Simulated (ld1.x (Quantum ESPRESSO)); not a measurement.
Building the RRKJ potential for holmium (revPBE, fully relativistic).

- Element: Ho (Z = 67)
- Generator: ld1.x (Quantum ESPRESSO) 7.5
- Type: norm-conserving RRKJ (Kleinman–Bylander form)
- Functional: revPBE
- Relativity: fully relativistic
- Frozen core: [Kr] 4d10 4f10
- Valence charge: 11
- Reference configuration: 5s2 5p6 5d1 6s0.5 6p0 (charge +1.5)
- Partial waves: 5s (bound): rc 1.30 bohr; 5p (bound): rc 2.20 bohr; 5d (bound): rc 2.40 bohr
- Local potential: the d channel
- Core correction: none
- rho0: 0.01

Open shells are filled in proportion to 2j + 1 (rel_dist='average').

Occupied shells without a wave of their own: 6s. They enter only through the test configuration that unscreens the potential.

Is a potential produced?

No. ld1.x (Quantum ESPRESSO) 7.5 stopped with "run_pseudo: Errors in PS-KS equation": the pseudo-atom solver did not find the valence states with the expected number of nodes, which is the usual sign of a ghost state. Before that it printed "Warning: n=2, l=0 expected 1 nodes, found 2".

The run behind this lasted 0.74 s of wall time on one thread (processor not recorded).
